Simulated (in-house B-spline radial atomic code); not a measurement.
Radial electron density of Cr III (Cr2+), [Ar] 3d4. Level of theory: scalar-relativistic (X2C) Hartree-Fock with fractional occupations, spin-polarised, spherical fractional occupations, Fermi nucleus of rms radius 3.6452 fm; calculated with a radial B-spline atomic code at the basis-set limit.

Caution: exact exchange at fractional occupations of open shells leaves self-interaction of up to several eV.

Columns: r (bohr), 4πr²n(r) (electrons per bohr), bar.

```
 0.00248   0.7995 #
 0.00297    1.099 ##
 0.00356    1.508 ##
 0.00427     2.06 ###
 0.00513    2.804 ####
 0.00615    3.775 #####
 0.00737    5.034 #######
 0.00884     6.65 #########
  0.0106    8.665 ############
  0.0127     11.1 ################
  0.0152    13.94 ####################
  0.0183    17.22 ########################
  0.0219    20.57 #############################
  0.0263    23.85 #################################
  0.0315    26.57 #####################################
  0.0378    28.34 ########################################
  0.0453    28.76 ########################################
  0.0544    27.73 #######################################
  0.0652    25.62 ####################################
  0.0782    23.27 #################################
  0.0938    21.89 ###############################
   0.112    22.45 ###############################
   0.135    25.22 ###################################
   0.162    28.92 #########################################
   0.194    31.36 ############################################
   0.233    30.48 ###########################################
   0.279    25.74 ####################################
   0.334    18.85 ##########################
   0.401    12.79 ##################
   0.481    10.18 ##############
   0.577    10.98 ###############
   0.691    12.83 ##################
   0.829    13.22 ###################
   0.994    11.29 ################
    1.19    7.994 ###########
    1.43    4.701 #######
    1.71    2.412 ###
    2.06     1.06 #
    2.47   0.4266 #
    2.96   0.1511 
    3.55  0.04375 
    4.25 0.009686
```

On this grid the curve has 3 maxima, near 0.0453, 0.194, 0.829 bohr.

The 3p up radial function P(r) = rR(r), positive near the nucleus:

| r (bohr) | P |
| --- | --- |
| 0.00297 | 0.001511 |
| 0.00427 | 0.002972 |
| 0.00615 | 0.005863 |
| 0.00884 | 0.01146 |
| 0.0127 | 0.02217 |
| 0.0183 | 0.04239 |
| 0.0263 | 0.07863 |
| 0.0378 | 0.1404 |
| 0.0544 | 0.2371 |
| 0.0782 | 0.3679 |
| 0.112 | 0.502 |
| 0.162 | 0.5615 |
| 0.233 | 0.4147 |
| 0.334 | -0.01602 |
| 0.481 | -0.6296 |
| 0.691 | -1.062 |
| 0.994 | -1.015 |
| 1.43 | -0.6055 |
| 2.06 | -0.2139 |
| 2.96 | -0.03943 |
| 4.25 | -0.003119 |

Time and hardware: the run behind this took 0.26 s on one thread (processor not recorded).
